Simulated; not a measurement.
Program: an electronic-structure code. Geometries: PBE0-D4/def2-TZVP. ΔE: electronic, gas phase. CCSD(T)/CBS adds triple-zeta CCSD(T) − MP2 to the extrapolated MP2 energy (def2 sets, frozen cores). This one scheme is used for every species. Functionals use def2-TZVPP. For Ga outer-core shells are correlated without core-valence functions, which leaves a few kJ/mol of doubt a bond. Scalar relativity is left out up to krypton. Each species was taken in one conformer, which may not be the lowest.

Reaction (cleavage of the Si–Ga bond): `[CH3][Ga]([F])[SiH3]` + `C#CO` → `C#CO[SiH3]` + `[CH3][GaH][F]`

```tsv
level	ΔE (kJ/mol)
B2PLYP	-73.9
r2SCANh	-65.2
LC-ωPBE	-64.3
HF/def2-QZVPP	-95.1
```

**Question.** What does CCSD(T)/CBS give? (Estimate.)

**Answer.** The calculation gave: -68.9 kJ/mol. The listed levels differ from it by -5.0, 3.7, 4.6, -26.2 kJ/mol.

Largest T1 diagnostic among the species: 0.014.

From BLYP to BHLYP (50 % exact exchange), in def2-TZVPP and without D4, ΔE moves by −15.8 kJ/mol. In def2-TZVPP, CCSD(T) changes the Hartree–Fock value by +22.8 kJ/mol (the triples alone add +2.5 kJ/mol) and MP2 changes it by +13.9 kJ/mol. At CCSD(T), def2-SVP lies +10.1 kJ/mol from the extrapolated value and def2-TZVPP −0.7 kJ/mol.

CCSD(T)/CBS has its own doubt, a few kJ/mol and more with outer-core shells, so smaller differences from it don't rank the levels.

Wall-clock times of runs on species here (5 to 10 atoms): CCSD(T)/def2-SVP single point (4 runs), 0.3 to 6 s each; LC-wPBE/def2-TZVPP single point (3 runs), 0.55 to 2 s each; CCSD(T)/def2-TZVPP single point (4 runs), 2.7 s to 2.5 min each; PBE0-D4/def2-TZVP vibrational analysis (4 runs), 10 s to 2.2 min each. They ran on 2 to 4 threads of Arm Neoverse V2 (where recorded). Some hosts were shared, and the program was a development build.
